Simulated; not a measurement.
Reaction (ligand exchange at a Ge–N bond): `C[O][GeH]([CH3])[NH]C(C)(C)C` + H₂Se → `C[O][GeH]([CH3])[SeH]` + `CC(C)(C)N`

Computed with an electronic-structure code on PBE0-D4/def2-TZVP structures; ΔE is electronic, products minus reactants. CBS: MP2 limit from def2 TZ/QZ plus the TZ coupled-cluster correction, frozen cores. Functionals use def2-TZVPP. B3LYP here is the variant with VWN-RPA as its local correlation; programs differ in this. For Ge, Se outer-core shells are correlated without core-valence functions, which leaves a few kJ/mol of doubt a bond. Scalar relativity is left out up to krypton. Each species was taken in one conformer, which may not be the lowest.

```json
{"level": "r2SCAN-D4", "ΔE (kJ/mol)": "-54.7", "difference from CCSD(T)/CBS": "-6.9"}
{"level": "PBE0-D4", "ΔE (kJ/mol)": "-56.4", "difference from CCSD(T)/CBS": "-8.6"}
{"level": "B3LYP-D4", "ΔE (kJ/mol)": "-51.2", "difference from CCSD(T)/CBS": "-3.4"}
{"level": "ωB97X-V", "ΔE (kJ/mol)": "-47.4", "difference from CCSD(T)/CBS": "0.4"}
{"level": "ωB97M-V", "ΔE (kJ/mol)": "-48.9", "difference from CCSD(T)/CBS": "-1.1"}
{"level": "B2PLYP", "ΔE (kJ/mol)": "-54.5", "difference from CCSD(T)/CBS": "-6.7"}
{"level": "PBE", "ΔE (kJ/mol)": "-64.3", "difference from CCSD(T)/CBS": "-16.5"}
{"level": "r2SCAN", "ΔE (kJ/mol)": "-58.0", "difference from CCSD(T)/CBS": "-10.2"}
{"level": "PBE0", "ΔE (kJ/mol)": "-62.9", "difference from CCSD(T)/CBS": "-15.1"}
{"level": "B3LYP", "ΔE (kJ/mol)": "-61.2", "difference from CCSD(T)/CBS": "-13.4"}
{"level": "SCS-MP2/def2-TZVPP", "ΔE (kJ/mol)": "-45.6", "difference from CCSD(T)/CBS": "2.2"}
{"level": "CCSD/def2-TZVPP", "ΔE (kJ/mol)": "-44.7", "difference from CCSD(T)/CBS": "3.1"}
{"level": "MP2/def2-QZVPP", "ΔE (kJ/mol)": "-48.6", "difference from CCSD(T)/CBS": "-0.8"}
{"level": "SCS-MP2/def2-QZVPP", "ΔE (kJ/mol)": "-48.0", "difference from CCSD(T)/CBS": "-0.2"}
{"level": "MP2/CBS(def2)", "ΔE (kJ/mol)": "-50.5", "difference from CCSD(T)/CBS": "-2.7"}
{"level": "CCSD/CBS(def2)", "ΔE (kJ/mol)": "-49.3", "difference from CCSD(T)/CBS": "-1.5"}
{"level": "CCSD(T)/CBS", "ΔE (kJ/mol)": "-47.8", "difference from CCSD(T)/CBS": "0"}
```

Largest T1 diagnostic among the species: 0.011.

In def2-TZVPP, CCSD(T) changes the Hartree–Fock value by +15.0 kJ/mol (the triples alone add +1.4 kJ/mol) and MP2 changes it by +12.3 kJ/mol. The D4 term adds +10.0 kJ/mol with B3LYP and +6.5 kJ/mol with PBE0; it sums over pairs of atoms, weighted by their polarisabilities, and B3LYP, whose exchange is more repulsive, gets the larger term.

CCSD(T)/CBS has its own doubt, a few kJ/mol and more with outer-core shells, so smaller differences from it don't rank the levels.

Wall times of runs on species here (3 to 26 atoms): B97M-V/def2-TZVPP single point (3 runs), 2.3 to 14 s each on 2 to 6 threads, plus one NVIDIA H100 GPU for one of the runs; r2SCAN-D4/def2-TZVPP single point (4 runs), 1.3 to 13 s each on 2 to 6 threads, plus one NVIDIA H100 GPU for 2 of the runs; CCSD(T)/def2-QZVPP single point, 7.5 s on 2 threads; wB97M-V/def2-TZVPP single point (4 runs), 1.8 to 19 s each on 2 to 6 threads, plus one NVIDIA H100 GPU for 2 of the runs; PBE0-D4/def2-TZVP relaxation (4 runs), 3.7 to 52 s each on 2 to 6 threads, plus one NVIDIA H100 GPU for 2 of the runs; PBE0-D4/def2-TZVP vibrational analysis (2 runs), 4.5 s to 5.1 min each on 2 to 4 threads. The processor was AMD EPYC 7R13 (where recorded). Some hosts and some GPUs were shared, so the times are rough. The program was a development build.
